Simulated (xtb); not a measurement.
xtb input (GFN2-xTB):

```bash
xtb mol.xyz --gfn 2 --sp --chrg 0 --uhf 1
```
mol.xyz:
```
14

C      2.12590234     0.21575327    -0.52989121
C      1.27305339     0.37354648     0.68666442
C     -0.09644029     0.15763391     0.71202400
C     -0.87867662    -0.22878443    -0.35497073
C     -2.35038531    -0.44791663    -0.27651319
H      1.78816592     0.86181459    -1.34753929
H      3.16633996     0.46178038    -0.32093115
H      2.09755043    -0.81035916    -0.91344511
H      1.75691951     0.67331194     1.60767642
H     -0.59932997     0.30743240     1.66435544
H     -0.41016408    -0.38798959    -1.32057464
H     -2.89142970     0.20930104    -0.96641519
H     -2.61925377    -1.47242836    -0.55705045
H     -2.72951925    -0.26425903     0.73004419
```

Output:

```
           -------------------------------------------------
          |                Calculation Setup                |
           -------------------------------------------------

           -------------------------------------------------
          |                 G F N 2 - x T B                 |
           -------------------------------------------------

        Reference                      10.1021/acs.jctc.8b01176
      * Hamiltonian:
        H0-scaling (s, p, d)           1.850000    2.230000    2.230000
        zeta-weighting                 0.500000
      * Dispersion:
        s8                             2.700000
        a1                             0.520000
        a2                             5.000000
        s9                             5.000000
      * Repulsion:
        kExp                           1.500000    1.000000
        rExp                           1.000000
      * Coulomb:
        alpha                          2.000000
        third order                    shell-resolved
        anisotropic                    true
        a3                             3.000000
        a5                             4.000000
        cn-shift                       1.200000
        cn-exp                         4.000000
        max-rad                        5.000000

          ...................................................
          :                      SETUP                      :
          :.................................................:
          :  # basis functions                  29          :
          :  # atomic orbitals                  29          :
          :  # shells                           19          :
          :  # electrons                        29          :
          :  max. iterations                   250          :
          :  Hamiltonian                  GFN2-xTB          :
          :  restarted?                      false          :
          :  GBSA solvation                  false          :
          :  PC potential                    false          :
          :  electronic temp.          300.0000000     K    :
          :  accuracy                    1.0000000          :
          :  -> integral cutoff          0.2500000E+02      :
          :  -> integral neglect         0.1000000E-07      :
          :  -> SCF convergence          0.1000000E-05 Eh   :
          :  -> wf. convergence          0.1000000E-03 e    :
          :  Broyden damping             0.4000000          :
          :  net charge                          0          :
          :  unpaired electrons                  1          :
          ...................................................

 iter      E             dE          RMSdq      gap      omega  full diag
   1    -15.4423746 -0.154424E+02  0.348E+00    3.97       0.0  T
   2    -15.4664425 -0.240680E-01  0.196E+00    4.00       1.0  T
   3    -15.4669978 -0.555309E-03  0.673E-01    3.92       1.0  T
   4    -15.4668866  0.111271E-03  0.200E-01    4.00       1.0  T
   5    -15.4673062 -0.419680E-03  0.799E-02    3.96       1.0  T
   6    -15.4673531 -0.468636E-04  0.420E-02    3.95       1.0  T
   7    -15.4673610 -0.789879E-05  0.125E-02    3.96       2.1  T
   8    -15.4673616 -0.615551E-06  0.135E-03    3.96      19.8  T
   9    -15.4673616 -0.148220E-08  0.362E-04    3.96      73.9  T
  10    -15.4673616 -0.338952E-09  0.113E-04    3.96     237.1  T

   *** convergence criteria satisfied after 10 iterations ***

         #    Occupation            Energy/Eh            Energy/eV
      -------------------------------------------------------------
         1        2.0000           -0.6151196             -16.7383
       ...           ...                  ...                  ...
         9        2.0000           -0.4761716             -12.9573
        10        2.0000           -0.4642417             -12.6327
        11        2.0000           -0.4506124             -12.2618
        12        2.0000           -0.4309462             -11.7266
        13        2.0000           -0.4204410             -11.4408
        14        2.0000           -0.4072306             -11.0813
        15        1.0000           -0.3014233              -8.2021 (HOMO)
        16                         -0.1559761              -4.2443 (LUMO)
        17                          0.1118267               3.0430
        18                          0.1187759               3.2321
        19                          0.1326454               3.6095
        20                          0.1641016               4.4654
       ...                                ...                  ...
        29                          0.5723292              15.5739
      -------------------------------------------------------------
                  HL-Gap            0.1454472 Eh            3.9578 eV
             Fermi-level           -0.2915133 Eh           -7.9325 eV

 SCC (total)                   0 d,  0 h,  0 min,  0.005 sec
 SCC setup                      ...        0 min,  0.000 sec (  1.732%)
 Dispersion                     ...        0 min,  0.000 sec (  1.170%)
 classical contributions        ...        0 min,  0.000 sec (  0.424%)
 integral evaluation            ...        0 min,  0.001 sec ( 16.695%)
 iterations                     ...        0 min,  0.002 sec ( 46.990%)
 molecular gradient             ...        0 min,  0.002 sec ( 30.790%)
 printout                       ...        0 min,  0.000 sec (  1.920%)

         :::::::::::::::::::::::::::::::::::::::::::::::::::::
         ::                     SUMMARY                     ::
         :::::::::::::::::::::::::::::::::::::::::::::::::::::
         :: total energy             -15.211431315856 Eh    ::
         :: gradient norm              0.010314267826 Eh/a0 ::
         :: HOMO-LUMO gap              3.957818789762 eV    ::
         ::.................................................::
         :: SCC energy               -15.467357377406 Eh    ::
         :: -> isotropic ES            0.003026943611 Eh    ::
         :: -> anisotropic ES          0.004827516931 Eh    ::
         :: -> anisotropic XC          0.011706580778 Eh    ::
         :: -> dispersion             -0.006922597397 Eh    ::
         :: repulsion energy           0.255926061551 Eh    ::
         :: add. restraining           0.000000000000 Eh    ::
         :: total charge              -0.000000000000 e     ::
         :::::::::::::::::::::::::::::::::::::::::::::::::::::

           -------------------------------------------------
          |                Property Printout                |
           -------------------------------------------------

    * Orbital Energies and Occupations

         #    Occupation            Energy/Eh            Energy/eV
      -------------------------------------------------------------
         1        2.0000           -0.6151196             -16.7383
       ...           ...                  ...                  ...
         3        2.0000           -0.5856221             -15.9356
         4        2.0000           -0.5598988             -15.2356
         5        2.0000           -0.5272103             -14.3461
         6        2.0000           -0.5050500             -13.7431
         7        2.0000           -0.4863133             -13.2333
         8        2.0000           -0.4826856             -13.1345
         9        2.0000           -0.4761716             -12.9573
        10        2.0000           -0.4642417             -12.6327
        11        2.0000           -0.4506124             -12.2618
        12        2.0000           -0.4309462             -11.7266
        13        2.0000           -0.4204410             -11.4408
        14        2.0000           -0.4072306             -11.0813
        15        1.0000           -0.3014233              -8.2021 (HOMO)
        16                         -0.1559761              -4.2443 (LUMO)
        17                          0.1118267               3.0430
        18                          0.1187759               3.2321
        19                          0.1326454               3.6095
        20                          0.1641016               4.4654
        21                          0.1885983               5.1320
        22                          0.1991698               5.4197
        23                          0.2097567               5.7078
        24                          0.2135327               5.8105
        25                          0.2241179               6.0986
        26                          0.2855897               7.7713
       ...                                ...                  ...
        29                          0.5723292              15.5739
      -------------------------------------------------------------
                  HL-Gap            0.1454472 Eh            3.9578 eV
             Fermi-level           -0.2915133 Eh           -7.9325 eV

     #   Z          covCN         q      C6AA      α(0)
     1   6 C        3.751    -0.098    22.429     6.754
     2   6 C        2.890    -0.047    29.167     8.854
     3   6 C        2.890    -0.042    29.038     8.835
     4   6 C        2.890    -0.045    29.116     8.847
     5   6 C        3.752    -0.098    22.430     6.754
     6   1 H        0.924     0.045     2.380     2.413
     7   1 H        0.925     0.035     2.513     2.479
     8   1 H        0.924     0.046     2.377     2.411
     9   1 H        0.925     0.025     2.657     2.549
    10   1 H        0.925     0.025     2.660     2.551
    11   1 H        0.925     0.029     2.596     2.520
    12   1 H        0.924     0.043     2.408     2.427
    13   1 H        0.924     0.043     2.407     2.426
    14   1 H        0.924     0.038     2.476     2.461

 Mol. C6AA /au·bohr⁶  :       1586.178837
 Mol. C8AA /au·bohr⁸  :      35035.815442
 Mol. α(0) /au        :         62.278932

Wiberg/Mayer (AO) data.
largest (>0.10) Wiberg bond orders for each atom

 ---------------------------------------------------------------------------
     #   Z sym  total        # sym  WBO       # sym  WBO       # sym  WBO
 ---------------------------------------------------------------------------
     1   6 C    3.998 --     2 C    1.057     7 H    0.988     6 H    0.962
                             8 H    0.961
     2   6 C    3.771 --     3 C    1.469     1 C    1.057     9 H    0.975
                             4 C    0.208
     3   6 C    3.992 --     4 C    1.496     2 C    1.469    10 H    0.964
     4   6 C    3.795 --     3 C    1.496     5 C    1.063    11 H    0.969
                             2 C    0.208
     5   6 C    3.997 --     4 C    1.063    14 H    0.985    13 H    0.961
                            12 H    0.961
     6   1 H    0.998 --     1 C    0.962
     7   1 H    0.999 --     1 C    0.988
     8   1 H    0.997 --     1 C    0.961
     9   1 H    0.999 --     2 C    0.975
    10   1 H    0.999 --     3 C    0.964
    11   1 H    0.999 --     4 C    0.969
    12   1 H    0.998 --     5 C    0.961
    13   1 H    0.998 --     5 C    0.961
    14   1 H    0.999 --     5 C    0.985
 ---------------------------------------------------------------------------

Topologies differ in total number of bonds
Writing topology from bond orders to xtbtopo.mol

molecular dipole:
                 x           y           z       tot (Debye)
 q only:       -0.057      -0.046      -0.144
   full:       -0.075      -0.057      -0.176       0.508
molecular quadrupole (traceless):
                xx          xy          yy          xz          yz          zz
 q only:        1.463       0.336      -1.121      -0.364       0.154      -0.342
  q+dip:        2.160       0.810      -2.834      -0.167       0.914       0.674
   full:        1.757       0.523      -1.813      -0.297       0.456       0.056

           -------------------------------------------------
Note: The following floating-point exceptions are signalling: IEEE_UNDERFLOW_FLAG IEEE_DENORMAL
normal termination of xtb
          | TOTAL ENERGY              -15.211431315856 Eh   |
          | GRADIENT NORM               0.010314267826 Eh/α |
          | HOMO-LUMO GAP               3.957818789762 eV   |
           -------------------------------------------------

------------------------------------------------------------------------
------------------------------------------------------------------------
 total:
 SCF:
```
